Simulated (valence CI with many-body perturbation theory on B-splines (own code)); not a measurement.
Missing levels of Cf⁸³⁺

Computed by relativistic CI+MBPT: five valence electrons over a frozen Dirac-Fock core [Ne], a basis of 11 s, 11 p, 10 d, 8 f, 5 g, 2 h functions for each j, with the one-electron correlation potential Σ1 (screened to all orders), the two-electron term Σ2, the three-electron term Σ3, Breit, model QED; selected single and double excitations, second order for the rest, scaled by the run's own slope (own B-spline code, finite nucleus).

No measured spectrum was set against this ion. As an estimate, large intervals hold to a few tenths of a per cent, small ones and those within an open d or f shell to about a per cent. Among the levels kept, up to 3400 cm⁻¹ of a level comes from second order outside the variational space, and about a tenth of that is noise between levels of different J, which matters for small intervals.

```
                             Level  E (× 10³ cm⁻¹)
        (3s^2 3p1/2^2 3p3/2) J=3/2            0.00
        (3s^2 3p1/2^2 3d3/2) J=3/2          2671.3
        (3s^2 3p1/2^2 3d5/2) J=5/2          5226.5
        (3s^2 3p1/2 3p3/2^2) J=3/2           11415
        (3s^2 3p1/2 3p3/2^2) J=5/2           11538
        (3s^2 3p1/2 3p3/2^2) J=1/2               ?
        (3s 3p1/2^2 3p3/2^2) J=5/2           13681
(3s^2 3p1/2 3p3/2 3d3/2) J=3/2 [a]               ?
        (3s 3p1/2^2 3p3/2^2) J=1/2           14018
(3s^2 3p1/2 3p3/2 3d3/2) J=5/2 [a]               ?
(3s^2 3p1/2 3p3/2 3d3/2) J=1/2 [a]           14094
(3s^2 3p1/2 3p3/2 3d3/2) J=3/2 [b]           14115
    (3s^2 3p1/2 3p3/2 3d3/2) J=7/2               ?
(3s^2 3p1/2 3p3/2 3d3/2) J=5/2 [b]           14550
(3s^2 3p1/2 3p3/2 3d3/2) J=1/2 [b]           14718
(3s^2 3p1/2 3p3/2 3d3/2) J=3/2 [c]           14767
(3s 3p1/2^2 3p3/2 3d3/2) J=5/2 [a]           16315
(3s 3p1/2^2 3p3/2 3d3/2) J=3/2 [a]               ?
(3s 3p1/2^2 3p3/2 3d3/2) J=1/2 [a]               ?
(3s^2 3p1/2 3p3/2 3d5/2) J=7/2 [a]           16433
```

Levels are named by their leading jj configuration (3d3/2^4 stands for four electrons in 3d with j = 3/2), which in mixed levels can hold well under half, so a name can repeat and another be missing. Letters in brackets count levels of one name in rising energy.

Question: The levels stand in rising order. What does the calculation give for the missing energies?

Answer: (3s^2 3p1/2 3p3/2^2) J=1/2 11721; (3s^2 3p1/2 3p3/2 3d3/2) J=3/2 [a] 13932; (3s^2 3p1/2 3p3/2 3d3/2) J=5/2 [a] 14038; (3s^2 3p1/2 3p3/2 3d3/2) J=7/2 14169; (3s 3p1/2^2 3p3/2 3d3/2) J=3/2 [a] 16334; (3s 3p1/2^2 3p3/2 3d3/2) J=1/2 [a] 16372.

Run time: the run behind this took 2.7 min of wall time on one thread of Arm Neoverse V1. The host was shared with other jobs.
